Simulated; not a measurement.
Abridged output of a molecular run:

```
Functional definition: HF
1660 factors; integrals over basis functions are off by at most 8.6e-4 eV
mean field evaluation 1: about -18939.0141 eV, gradient 3.5e1 eV
mean field evaluation 2: about -18939.3496 eV, gradient 3.5e1 eV
mean field evaluation 4: about -18943.1495 eV, gradient 4.0e0 eV
mean field evaluation 8: about -18943.2089 eV, gradient 3.0e-1 eV
mean field -18943.20928536 eV, -696.1501010687 hartree, gradient 1.3e-6 eV, S^2 0.000000; 0 other end points of the search recorded, 0 dependent functions left out
13 core orbitals not correlated: weight in the atoms' cores, before any rotation towards them, 1.000 or more for the frozen orbitals, at most 0.000 for the correlated occupied ones
reference -18943.20928536 eV, -696.1501010687 hartree; 14, 14 occupied and 262, 262 virtual orbitals, 1660 factors
second order -19.79730185 eV of doubles, -0.00000000 eV of singles
cycle   1  -20.58989769 eV  change   -7.9e-1 eV  update   1.1e-1
cycle   2  -21.23238382 eV  change   -6.4e-1 eV  update   3.4e-2
cycle   3  -21.34663950 eV  change   -1.1e-1 eV  update   1.5e-2
cycle   4  -21.34546428 eV  change    1.2e-3 eV  update   4.1e-3
cycle   5  -21.34662131 eV  change   -1.2e-3 eV  update   1.4e-3
cycle   6  -21.34685977 eV  change   -2.4e-4 eV  update   4.0e-4
cycle   7  -21.34696877 eV  change   -1.1e-4 eV  update   1.2e-4
cycle   8  -21.34705546 eV  change   -8.7e-5 eV  update   3.6e-5
cycle   9  -21.34706855 eV  change   -1.3e-5 eV  update   1.2e-5
perturbative correction -0.94628736 eV, -0.0347754189 hartree
Total energy: -18965.50264126 eV, -696.9693667871 hartree
```

Its atoms:

```xyz
13

C    -0.392    2.341    2.613
C    -0.571    1.442    1.829
Si   -0.812    0.086    0.627
C     0.668   -0.061   -0.500
Si    0.537   -1.418   -1.785
H    -0.239    3.135    3.308
H    -1.016   -1.175    1.384
H    -2.037    0.376   -0.161
H     0.815    0.897   -1.009
H     1.557   -0.238    0.115
H     1.756   -1.460   -2.636
H     0.376   -2.740   -1.123
H    -0.643   -1.184   -2.660
```

Problem. Which basis set was used?
A. def2-SVPD
B. def2-TZVPP
C. def2-QZVPP
D. cc-pV(D+d)Z

Solution. B. It gives 289 functions.

Problem. Write the keys of the input that set method, charge and spin (a neutral closed shell needs none for the last two).

Solution. 
```yaml
correlation: {method: ccsd_t}
```

Wall time of a run on this molecule (13 atoms): CCSD(T)/def2-TZVPP single point, 3.5 min. It ran on 4 threads of Arm Neoverse V1. The host was shared with other jobs. The program was a development build.
